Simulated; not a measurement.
An input meant for Zn8H26S8⁺ (charge 1, doublet).

```yaml
crystal:
  periodic: [false, false, false]
  atoms:
    - {symbol: S, position_ang: [-2.444938, -2.911535, -0.668990]}
    - {symbol: Zn, position_ang: [-4.600367, -2.241921, 0.145395]}
    - {symbol: S, position_ang: [-4.259552, -1.602828, 2.467575]}
    - {symbol: S, position_ang: [0.772959, -2.344808, -2.216188]}
    - {symbol: Zn, position_ang: [-1.092132, -2.548267, 1.298197]}
    - {symbol: S, position_ang: [-1.391876, -0.174045, 1.067813]}
    - {symbol: Zn, position_ang: [-2.151549, 2.441731, 0.993742]}
    - {symbol: S, position_ang: [0.206298, 1.097252, -2.131420]}
    - {symbol: Zn, position_ang: [1.451775, -2.347003, 0.117976]}
    - {symbol: S, position_ang: [2.107076, -0.147579, 0.767891]}
    - {symbol: Zn, position_ang: [0.401186, 0.936685, 2.388901]}
    - {symbol: S, position_ang: [0.285280, 2.948251, 1.042143]}
    - {symbol: Zn, position_ang: [-1.220564, 2.975255, -1.568203]}
    - {symbol: Zn, position_ang: [4.011139, -1.638247, 0.219929]}
    - {symbol: S, position_ang: [4.169876, 1.948195, -0.742636]}
    - {symbol: Zn, position_ang: [2.387800, 4.253561, -0.377081]}
    - {symbol: H, position_ang: [-2.658931, -4.257978, -0.707627]}
    - {symbol: H, position_ang: [-0.568769, -2.563136, -1.938572]}
    - {symbol: H, position_ang: [-4.556717, -0.188245, -0.677850]}
    - {symbol: H, position_ang: [-5.984142, -2.580552, -0.486634]}
    - {symbol: H, position_ang: [-4.988010, -2.649043, 2.957622]}
    - {symbol: H, position_ang: [-2.951270, -2.342486, 2.582408]}
    - {symbol: H, position_ang: [3.699983, -1.403637, -2.132222]}
    - {symbol: H, position_ang: [0.592144, -0.936420, -2.331320]}
    - {symbol: H, position_ang: [-1.857603, -2.972896, 2.670440]}
    - {symbol: H, position_ang: [-0.789032, 0.037774, -0.146097]}
    - {symbol: H, position_ang: [-3.059449, 2.772358, 2.215939]}
    - {symbol: H, position_ang: [1.304817, 1.909067, -2.334546]}
    - {symbol: H, position_ang: [-3.874919, -0.100215, -0.310403]}
    - {symbol: H, position_ang: [3.036805, -3.037567, 0.004484]}
    - {symbol: H, position_ang: [0.453188, -3.235109, 1.093036]}
    - {symbol: H, position_ang: [1.569393, 0.356910, -0.419294]}
    - {symbol: H, position_ang: [0.652560, 0.643220, 3.897503]}
    - {symbol: H, position_ang: [0.493215, 2.159786, -0.077865]}
    - {symbol: H, position_ang: [-2.437988, 2.203090, -0.654257]}
    - {symbol: H, position_ang: [-1.174246, 4.377522, -2.237783]}
    - {symbol: H, position_ang: [3.886271, -0.673972, -1.936661]}
    - {symbol: H, position_ang: [5.511057, -1.335682, 0.458087]}
    - {symbol: H, position_ang: [5.034936, 2.751808, -1.429991]}
    - {symbol: H, position_ang: [5.126500, 1.588535, 0.164350]}
    - {symbol: H, position_ang: [3.034432, 5.138466, 0.742088]}
    - {symbol: H, position_ang: [1.873335, 3.693709, -1.769866]}
basis:
  gaussian: {orbitals: STO-3G}
total_charge: 1
magnetization: {spin_polarized: true, initial_magnetization: 1}
hamiltonian: {xc: {name: PBE1PBE}}
scf: {lower_state_search: full}
output: {forces: true}
```

```sh
$ dft run in.yaml --threads 2 --pin off --events-out ev --progress --plain --max-ram 32768MiB --backend cuda --devices 0, --max-vram 18GiB
```

It prints (some lines left out):

```
Error: YAML parse error: error: line 50 column 19: hamiltonian.xc: no functional is named "PBE1PBE"; the names, which are not case-sensitive, are SVWN5, SPW92, PBE, PBE0, PBEsol, revPBE, revPBE0, RPBE, rPW86-PBE, HSE06, wPBEh, LC-wPBE, HISS, HF, BLYP, B3LYP, B3LYP5, BHLYP, CAM-B3LYP, r2SCAN, r2SCANh, r2SCAN0, r2SCAN50, B97, wB97, wB97X, wB97X-V, B97M-V, wB97M-V, B2PLYP, B2GP-PLYP, PBE0-DH, PBE-QIDH
48 | total_charge: 1
49 | magnetization: {spin_polarized: true, initial_magnetization: 1}
50 | hamiltonian: {xc: {name: PBE1PBE}}
51 | scf: {lower_state_search: full}
52 | output: {forces: true}
```

In this input the method's name isn't one that the program takes here. The program refused the input.

Run time: the run behind this (42 atoms in its input) lasted 0.05 s of wall time on one NVIDIA H100 GPU, with 2 threads of AMD EPYC 7R13. The host and GPU were shared with other jobs. The program was a development build.
